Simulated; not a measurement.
Results of a calculation; reference values are marked as such.
All-electron atom: Fm XXXIII in [Xe] 4f14 (the NIST ground configuration). Level of theory: Dirac Kohn-Sham, relativistic LDA (MacDonald-Vosko exchange, VWN5 correlation), spin-unpolarised, spherical densities, finite nucleus; Fermi nuclear charge, rms radius 5.89 fm (estimated from 0.836 A^(1/3) + 0.57 fm) (a radial shooting solver on a logarithmic mesh with Libxc functionals).

Spin-orbit splittings of the eigenvalues, e(l+1/2) - e(l-1/2), with zeta = 2 splitting/(2l+1) and mean radii in bohr:

[
 {"shell": "2p", "occ.": "6", "splitting (eV)": "5746", "zeta (eV)": "3831", "<r> j=l-1/2": "0.03974", "<r> j=l+1/2": "0.05104"},
 {"shell": "3p", "occ.": "6", "splitting (eV)": "1359", "zeta (eV)": "905.7", "<r> j=l-1/2": "0.1212", "<r> j=l+1/2": "0.1413"},
 {"shell": "3d", "occ.": "10", "splitting (eV)": "263.5", "zeta (eV)": "105.4", "<r> j=l-1/2": "0.1211", "<r> j=l+1/2": "0.1269"},
 {"shell": "4p", "occ.": "6", "splitting (eV)": "376.0", "zeta (eV)": "250.7", "<r> j=l-1/2": "0.2749", "<r> j=l+1/2": "0.3123"},
 {"shell": "4d", "occ.": "10", "splitting (eV)": "68.09", "zeta (eV)": "27.24", "<r> j=l-1/2": "0.3045", "<r> j=l+1/2": "0.3150"},
 {"shell": "4f", "occ.": "14", "splitting (eV)": "19.45", "zeta (eV)": "5.556", "<r> j=l-1/2": "0.2946", "<r> j=l+1/2": "0.2995"},
 {"shell": "5p", "occ.": "6", "splitting (eV)": "118.8", "zeta (eV)": "79.19", "<r> j=l-1/2": "0.5453", "<r> j=l+1/2": "0.6021"},
 {"shell": "5d", "occ.": "0", "splitting (eV)": "21.37", "zeta (eV)": "8.548", "<r> j=l-1/2": "0.6220", "<r> j=l+1/2": "0.6369"}
]

Run time: the run behind this took 0.13 s (wall time) on one thread (processor not recorded).
